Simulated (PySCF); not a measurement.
B3LYP has the VWN-RPA correlation part, as in Gaussian. 

These are PySCF with B3LYP-D3(BJ)/def2-TZVP // PBE0-D4/def2-SVP values and carry that method's errors.

```python
import json, numpy as np
from pyscf import gto, dft
from fastk import lowrank_exchange
atoms = """
C     -1.334839     2.216070     0.208371
O     -0.281780     1.409551    -0.257009
Ge     0.099548    -0.142577     0.486293
S      0.409890     0.123759     2.650880
O      1.475843    -0.745920    -0.421762
C      2.671352    -0.010270    -0.501304
O     -1.163898    -1.351549     0.315692
C     -1.419715    -1.944671    -0.938041
H     -1.335605     2.315461     1.308975
H     -2.319645     1.821271    -0.098950
H     -1.217449     3.220863    -0.225859
H     -0.107707    -1.101111     2.894187
H      2.519894     0.974930    -0.975993
H      3.126258     0.148233     0.493963
H      3.385154    -0.583190    -1.112639
H     -2.120275    -2.778904    -0.781336
H     -1.885749    -1.232071    -1.641758
H     -0.501278    -2.339874    -1.403710
"""
def scf(charge, spin, dm0=None):
    mol = gto.M(atom=atoms, basis='def2-tzvp', ecp={}, charge=charge, spin=spin, verbose=4, max_memory=5040)
    mf = dft.KS(mol, xc='b3lyp').density_fit(auxbasis="def2-universal-jkfit")
    mf.disp = 'd3bj'
    mf.grids.level = 3
    mf.conv_tol = 1e-8
    mf.max_cycle = 60
    mf.kernel(dm0)
    if not mf.converged:
        mf = mf.newton().run(mf.mo_coeff, mf.mo_occ).undo_soscf()
    return mf
mf = scf(0, 0)
lowrank_exchange(mf)  # same exchange matrices as the stock routine, built faster for response steps
e, occ = np.ravel(mf.mo_energy), np.ravel(mf.mo_occ)
ev = 27.211386245988
occupied, empty = np.sort(e[occ > 0]) * ev, np.sort(e[occ == 0]) * ev
print("highest occupied levels (eV):", np.round(occupied[-6:], 3))
print("lowest empty levels (eV):", np.round(empty[:6], 3))
res = dict(converged=bool(mf.converged), energy=mf.e_tot, dispersion=float(mf.get_dispersion()) if mf.do_disp() else 0.0, nlc=bool(mf.do_nlc()), nao=mf.mol.nao, cycles=mf.cycles,
           occupied=occupied[-8:].tolist(), empty=empty[:8].tolist(), dipole=mf.dip_moment().tolist(), s2=float(mf.spin_square()[0]),
           mulliken=mf.mulliken_pop(verbose=3)[1].tolist(), meta_lowdin=mf.mulliken_meta(verbose=3)[1].tolist())
mf.grids = dft.gen_grid.Grids(mf.mol).set(level=1).build()  # coarser grid for the response steps
for singlet, n in ((True, 6), (False, 3)):
    td = mf.TDA(); td.singlet = singlet; td.nstates = n; td.conv_tol = 1e-4; td.kernel(); td.analyze(verbose=3)
    res["singlets" if singlet else "triplets"] = dict(e=(td.e * ev).tolist(), converged=np.ravel(td.converged).tolist(), f=td.oscillator_strength().tolist() if singlet else None)
dm = mf.make_rdm1()
res["vertical"] = []
for charge, spin in [(1, 1)]:
    ion = scf(charge, spin, np.array([dm / 2, dm / 2]) if dm.ndim == 2 else dm.sum(0))
    res["vertical"].append(dict(charge=charge, spin=spin, energy=ion.e_tot, converged=bool(ion.converged), s2=float(ion.spin_square()[0]), homo=float(np.ravel(ion.mo_energy)[np.ravel(ion.mo_occ) > 0].max() * ev)))
json.dump(res, open("result.json", "w"))
```

Output (fastk is a local helper that only speeds up exchange builds; the second block of atomic charges is the meta-Löwdin one):

```
nuclear repulsion = 875.21981423217
number of shells = 135
number of NR pGTOs = 519
number of NR cGTOs = 331
basis = def2-tzvp
ecp = {}

******** <class 'pyscf.df.df_jk.DFRKS'> ********
method = DFRKS
initial guess = minao
damping factor = 0
level_shift factor = 0
DIIS = <class 'pyscf.scf.diis.CDIIS'>
diis_start_cycle = 1
diis_space = 8
diis_damp = 0
SCF conv_tol = 1e-08
SCF conv_tol_grad = None
SCF max_cycles = 60
direct_scf = False
XC library pyscf.dft.libxc version 7.1.2
    S. Lehtola, C. Steigemann, M. J. T. Oliveira, and M. A. L. Marques,  SoftwareX 7, 1–5 (2018)
XC functionals = b3lyp
    P. J. Stephens, F. J. Devlin, C. F. Chabalowski, and M. J. Frisch,  J. Phys. Chem. 98, 11623 (1994)
radial grids:
    Treutler-Ahlrichs [JCP 102, 346 (1995); DOI:10.1063/1.469408] (M4) radial grids

becke partition: Becke, JCP 88, 2547 (1988); DOI:10.1063/1.454033
grids dens level: 3
symmetrized grids: False
small_rho_cutoff = 0
Initial guess from minao.
tot grids = 222200
******** <class 'pyscf.df.df.DF'> ********
auxbasis = def2-universal-jkfit
Calc dispersion correction with DFTD3.
Parameters: xc=b3lyp, version=d3bj, atm=False
init E= -2821.54033206462
  HOMO = -0.304406939404544  LUMO = -0.082220133972065  gap/eV = 6.04601
cycle= 1 E= -2821.22059134722  delta_E= 0.32  |g|= 1.44  |ddm|= 3.19
  HOMO = -0.13835739239933  LUMO = 0.00128807503755182  gap/eV = 3.79995
cycle= 2 E= -2820.50728383243  delta_E= 0.713  |g|=  2.5  |ddm|= 2.43
  HOMO = -0.250997195477319  LUMO = -0.0115017454022441  gap/eV = 6.51700
cycle= 3 E= -2821.51701119684  delta_E= -1.01  |g|= 0.217  |ddm|= 1.79
  HOMO = -0.279657201029054  LUMO = -0.0142026541818327  gap/eV = 7.22339
cycle= 4 E= -2821.52475052968  delta_E= -0.00774  |g|= 0.108  |ddm|= 0.237
  HOMO = -0.277229909992789  LUMO = -0.0158086383371792  gap/eV = 7.11364
cycle= 5 E= -2821.52648906637  delta_E= -0.00174  |g|= 0.0264  |ddm|= 0.0828
  HOMO = -0.275052541176363  LUMO = -0.0139189956067568  gap/eV = 7.10581
cycle= 6 E= -2821.52660122972  delta_E= -0.000112  |g|= 0.0117  |ddm|= 0.0239
  HOMO = -0.275162219198798  LUMO = -0.0137811176089526  gap/eV = 7.11254
cycle= 7 E= -2821.52662381849  delta_E= -2.26e-05  |g|= 0.00252  |ddm|= 0.00795
  HOMO = -0.275311078828923  LUMO = -0.0140117019701546  gap/eV = 7.11032
cycle= 8 E= -2821.52662520311  delta_E= -1.38e-06  |g|= 0.000399  |ddm|= 0.00241
  HOMO = -0.275264175967093  LUMO = -0.0139765754192027  gap/eV = 7.11000
cycle= 9 E= -2821.52662523163  delta_E= -2.85e-08  |g|= 0.000218  |ddm|= 0.000441
  HOMO = -0.275268745311438  LUMO = -0.0139763342820507  gap/eV = 7.11013
cycle= 10 E= -2821.52662524035  delta_E= -8.73e-09  |g|= 7.18e-05  |ddm|= 0.000158
  HOMO = -0.275275065001132  LUMO = -0.0139800866626607  gap/eV = 7.11020
Extra cycle  E= -2821.52662523795  delta_E= 2.4e-09  |g|= 0.000137  |ddm|= 0.000131
converged SCF energy = -2821.52662523795
highest occupied levels (eV): [-8.757 -8.475 -8.007 -7.883 -7.874 -7.491]
lowest empty levels (eV): [-0.38   0.036  1.125  1.303  1.45   1.762]
Calc dispersion correction with DFTD3.
Parameters: xc=b3lyp, version=d3bj, atm=False
Dipole moment(X, Y, Z, Debye): -0.29371,  0.20738, -0.27671
 ** Mulliken atomic charges  **
charge of    0C =     -0.16751
charge of    1O =     -0.40030
charge of    2Ge =      0.87024
charge of    3S =     -0.33751
charge of    4O =     -0.39795
charge of    5C =     -0.17929
charge of    6O =     -0.40425
charge of    7C =     -0.17771
charge of    8H =      0.11096
charge of    9H =      0.10836
charge of   10H =      0.11648
charge of   11H =      0.16736
charge of   12H =      0.11934
charge of   13H =      0.10744
charge of   14H =      0.11632
charge of   15H =      0.11516
charge of   16H =      0.10604
charge of   17H =      0.12683
 ** Mulliken atomic charges  **
charge of    0C =     -0.10329
charge of    1O =     -0.60061
charge of    2Ge =      1.32911
charge of    3S =     -0.29576
charge of    4O =     -0.59445
charge of    5C =     -0.10366
charge of    6O =     -0.60115
charge of    7C =     -0.10472
charge of    8H =      0.09844
charge of    9H =      0.09933
charge of   10H =      0.11662
charge of   11H =      0.12092
charge of   12H =      0.10263
charge of   13H =      0.09671
charge of   14H =      0.11768
charge of   15H =      0.11708
charge of   16H =      0.09820
charge of   17H =      0.10693
tot grids = 69536

******** <class 'pyscf.tdscf.rks.TDA'> for <class 'pyscf.df.df_jk.DFRKS'> ********
nstates = 6 singlet
deg_eia_thresh = 1.000e-03
wfnsym = None
conv_tol = 0.0001
eigh lindep = 1e-12
eigh level_shift = 0
eigh max_cycle = 100

Excitation energies (eV)
[5.87706978 6.30891632 6.40795168 6.43695107 6.68471216 7.04878895]

** Singlet excitation energies and oscillator strengths **
Excited State   1:      5.87707 eV    210.96 nm  f=0.0134
Excited State   2:      6.30892 eV    196.52 nm  f=0.0153
Excited State   3:      6.40795 eV    193.48 nm  f=0.0067
Excited State   4:      6.43695 eV    192.61 nm  f=0.0117
Excited State   5:      6.68471 eV    185.47 nm  f=0.0673
Excited State   6:      7.04879 eV    175.89 nm  f=0.0022

******** <class 'pyscf.tdscf.rks.TDA'> for <class 'pyscf.df.df_jk.DFRKS'> ********
nstates = 3 triplet
deg_eia_thresh = 1.000e-03
wfnsym = None
conv_tol = 0.0001
eigh lindep = 1e-12
eigh level_shift = 0
eigh max_cycle = 100

Excitation energies (eV)
[5.41434468 5.73126901 6.03635533]

** Triplet excitation energies and oscillator strengths **
Excited State   1:      5.41434 eV    228.99 nm  f=0.0000
Excited State   2:      5.73127 eV    216.33 nm  f=0.0000
Excited State   3:      6.03636 eV    205.40 nm  f=0.0000

nuclear repulsion = 875.21981423217
number of shells = 135
number of NR pGTOs = 519
number of NR cGTOs = 331
basis = def2-tzvp
ecp = {}

******** <class 'pyscf.df.df_jk.DFUKS'> ********
method = DFUKS
initial guess = minao
damping factor = 0
level_shift factor = 0
DIIS = <class 'pyscf.scf.diis.CDIIS'>
diis_start_cycle = 1
diis_space = 8
diis_damp = 0
SCF conv_tol = 1e-08
SCF conv_tol_grad = None
SCF max_cycles = 60
direct_scf = False
number electrons alpha = 50  beta = 49
XC library pyscf.dft.libxc version 7.1.2
    S. Lehtola, C. Steigemann, M. J. T. Oliveira, and M. A. L. Marques,  SoftwareX 7, 1–5 (2018)
XC functionals = b3lyp
    P. J. Stephens, F. J. Devlin, C. F. Chabalowski, and M. J. Frisch,  J. Phys. Chem. 98, 11623 (1994)
radial grids:
    Treutler-Ahlrichs [JCP 102, 346 (1995); DOI:10.1063/1.469408] (M4) radial grids

becke partition: Becke, JCP 88, 2547 (1988); DOI:10.1063/1.454033
grids dens level: 3
symmetrized grids: False
small_rho_cutoff = 0
tot grids = 222200
******** <class 'pyscf.df.df.DF'> ********
auxbasis = def2-universal-jkfit
Calc dispersion correction with DFTD3.
Parameters: xc=b3lyp, version=d3bj, atm=False
init E= -2821.52662523795
  alpha nocc = 50  HOMO = -0.275270582522971  LUMO = -0.0139767250401864
  beta  nocc = 49  HOMO = -0.289368595233182  LUMO = -0.275270582522971

WARN: HOMO -0.275270582522971 >= LUMO -0.275270582522971

cycle= 1 E= -2821.11157871855  delta_E= 0.415  |g|= 0.259  |ddm|= 0.534
  alpha nocc = 50  HOMO = -0.445594517478162  LUMO = -0.302274491450571
  beta  nocc = 49  HOMO = -0.452182749716719  LUMO = -0.444130164356778
  HOMO = -0.445594517478  LUMO = -0.444130164357  gap/eV = 0.03985
cycle= 2 E= -2820.90278900492  delta_E= 0.209  |g|= 0.656  |ddm|= 1.05
  alpha nocc = 50  HOMO = -0.466462151094682  LUMO = -0.23814281503782
  beta  nocc = 49  HOMO = -0.471203231945361  LUMO = -0.455657428342094
  HOMO = -0.466462151095  LUMO = -0.455657428342  gap/eV = 0.29401
cycle= 3 E= -2821.07284307441  delta_E= -0.17  |g|= 0.42  |ddm|= 0.843
  alpha nocc = 50  HOMO = -0.473741902411474  LUMO = -0.224371745693832
  beta  nocc = 49  HOMO = -0.458502544206285  LUMO = -0.453528967055917
  HOMO = -0.458502544206  LUMO = -0.453528967056  gap/eV = 0.13534
cycle= 4 E= -2821.16096248553  delta_E= -0.0881  |g|= 0.176  |ddm|= 0.604
  alpha nocc = 50  HOMO = -0.456595662113611  LUMO = -0.210662203640355
  beta  nocc = 49  HOMO = -0.448301173048954  LUMO = -0.435860807597111
  HOMO = -0.448301173049  LUMO = -0.435860807597  gap/eV = 0.33852
cycle= 5 E= -2821.16942266066  delta_E= -0.00846  |g|= 0.112  |ddm|= 0.232
  alpha nocc = 50  HOMO = -0.468133314727877  LUMO = -0.206732869770496
  beta  nocc = 49  HOMO = -0.451308271539057  LUMO = -0.428583605194153
  HOMO = -0.451308271539  LUMO = -0.428583605194  gap/eV = 0.61837
cycle= 6 E= -2821.17408359112  delta_E= -0.00466  |g|= 0.0553  |ddm|= 0.101
  alpha nocc = 50  HOMO = -0.467771018626801  LUMO = -0.205286291327846
  beta  nocc = 49  HOMO = -0.453927336401999  LUMO = -0.425119163458476
  HOMO = -0.453927336402  LUMO = -0.425119163458  gap/eV = 0.78391
cycle= 7 E= -2821.17552839402  delta_E= -0.00144  |g|= 0.0213  |ddm|= 0.0496
  alpha nocc = 50  HOMO = -0.470273504791375  LUMO = -0.203969188238741
  beta  nocc = 49  HOMO = -0.453663507710929  LUMO = -0.421689295726606
  HOMO = -0.453663507711  LUMO = -0.421689295727  gap/eV = 0.87006
cycle= 8 E= -2821.17563326617  delta_E= -0.000105  |g|= 0.0201  |ddm|= 0.027
  alpha nocc = 50  HOMO = -0.471797509388028  LUMO = -0.20304949207408
  beta  nocc = 49  HOMO = -0.453197988978228  LUMO = -0.420855694571334
  HOMO = -0.453197988978  LUMO = -0.420855694571  gap/eV = 0.88008
cycle= 9 E= -2821.17577359155  delta_E= -0.00014  |g|= 0.0131  |ddm|= 0.0129
  alpha nocc = 50  HOMO = -0.473729319185942  LUMO = -0.201901231305372
  beta  nocc = 49  HOMO = -0.452935644883791  LUMO = -0.420065439767788
  HOMO = -0.452935644884  LUMO = -0.420065439768  gap/eV = 0.89444
cycle= 10 E= -2821.17588317994  delta_E= -0.00011  |g|= 0.00363  |ddm|= 0.0152
  alpha nocc = 50  HOMO = -0.474678556715387  LUMO = -0.201520061826215
  beta  nocc = 49  HOMO = -0.452747849199844  LUMO = -0.420153448988477
  HOMO = -0.4527478492  LUMO = -0.420153448988  gap/eV = 0.88694
cycle= 11 E= -2821.1758930351  delta_E= -9.86e-06  |g|= 0.00175  |ddm|= 0.00711
  alpha nocc = 50  HOMO = -0.47486138957479  LUMO = -0.201596311189631
  beta  nocc = 49  HOMO = -0.45279828766286  LUMO = -0.420215156748175
  HOMO = -0.452798287663  LUMO = -0.420215156748  gap/eV = 0.88663
cycle= 12 E= -2821.17589379252  delta_E= -7.57e-07  |g|= 0.00175  |ddm|= 0.00203
  alpha nocc = 50  HOMO = -0.475413462186194  LUMO = -0.201441460178073
  beta  nocc = 49  HOMO = -0.452781700698039  LUMO = -0.420169643196384
  HOMO = -0.452781700698  LUMO = -0.420169643196  gap/eV = 0.88742
cycle= 13 E= -2821.17589669712  delta_E= -2.9e-06  |g|= 0.000724  |ddm|= 0.00429
  alpha nocc = 50  HOMO = -0.475717237430822  LUMO = -0.201393367786278
  beta  nocc = 49  HOMO = -0.452782746821541  LUMO = -0.420150114844253
  HOMO = -0.452782746822  LUMO = -0.420150114844  gap/eV = 0.88798
cycle= 14 E= -2821.17589751903  delta_E= -8.22e-07  |g|= 0.000382  |ddm|= 0.00258
  alpha nocc = 50  HOMO = -0.475923146145604  LUMO = -0.201372394396324
  beta  nocc = 49  HOMO = -0.452776249787133  LUMO = -0.420136524194189
  HOMO = -0.452776249787  LUMO = -0.420136524194  gap/eV = 0.88817
cycle= 15 E= -2821.17589801983  delta_E= -5.01e-07  |g|= 0.000268  |ddm|= 0.00253
  alpha nocc = 50  HOMO = -0.476003450905062  LUMO = -0.201389236063378
  beta  nocc = 49  HOMO = -0.452772640977577  LUMO = -0.420140483598492
  HOMO = -0.452772640978  LUMO = -0.420140483598  gap/eV = 0.88797
cycle= 16 E= -2821.17589822446  delta_E= -2.05e-07  |g|= 0.000121  |ddm|= 0.0016
  alpha nocc = 50  HOMO = -0.476109737912863  LUMO = -0.201394735160663
  beta  nocc = 49  HOMO = -0.452777383097185  LUMO = -0.420144002730227
  HOMO = -0.452777383097  LUMO = -0.42014400273  gap/eV = 0.88800
cycle= 17 E= -2821.17589830089  delta_E= -7.64e-08  |g|= 5.26e-05  |ddm|= 0.00128
  alpha nocc = 50  HOMO = -0.47611557598622  LUMO = -0.201388080585427
  beta  nocc = 49  HOMO = -0.452772359721577  LUMO = -0.420137979751322
  HOMO = -0.452772359722  LUMO = -0.420137979751  gap/eV = 0.88803
cycle= 18 E= -2821.1758983092  delta_E= -8.31e-09  |g|= 4.19e-05  |ddm|= 0.000231
  alpha nocc = 50  HOMO = -0.476120294799955  LUMO = -0.201392077228405
  beta  nocc = 49  HOMO = -0.452772100962816  LUMO = -0.420141351648362
  HOMO = -0.452772100963  LUMO = -0.420141351648  gap/eV = 0.88793
Extra cycle  E= -2821.1758983064  delta_E= 2.8e-09  |g|= 0.000115  |ddm|= 0.00019
converged SCF energy = -2821.1758983064  <S^2> = 0.75542415  2S+1 = 2.0054168
```

Cost: about 13 core-minutes (a rough figure).
